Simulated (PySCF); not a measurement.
Si(H)2(Me)(NCO) (C2H5NOSi), SMILES C[SiH2]N=C=O. Heavy atoms are numbered as in [SiH2:1]([CH3:2])[N:3]=[C:4]=[O:5]. Hydrogens are named by the atom that carries them.

Geometry: ωB97X-D3(BJ)/def2-SVP. One conformer was computed; it need not be the lowest.

The numbers are results of CAM-B3LYP/def2-TZVP (PySCF), not measurements.

ESP charges are fitted to the potential on shells at 1.4 to 2.0 van der Waals radii. Atomic charges (e), one atom of each kind:

| atom | Mulliken | IAO | ESP fit | meta-Löwdin | Löwdin |
|---|---|---|---|---|---|
| Si1 (SiH2) | 0.35 | 0.99 | 0.70 | 0.82 | 0.24 |
| C2 (CH3) | -0.47 | -0.74 | -0.64 | -0.60 | -0.46 |
| N3 | -0.24 | -0.59 | -0.50 | -0.52 | 0.06 |
| C4 | 0.25 | 0.56 | 0.61 | 0.51 | -0.34 |
| O5 | -0.23 | -0.39 | -0.40 | -0.38 | 0.17 |
| H on Si1 | -0.04 | -0.15 | -0.14 | -0.12 | -0.03 |
| H on C2 | 0.13 | 0.16 | 0.16 | 0.13 | 0.13 |

Computed Mayer and Wiberg (Löwdin basis) orders of the bonds:
| bond | Mayer | Wiberg |
|---|---|---|
| Si1–C2 | 1.00 | 1.24 |
| Si1–N3 | 1.02 | 1.27 |
| N3–C4 | 2.09 | 2.51 |
| C4–O5 | 2.11 | 2.83 |
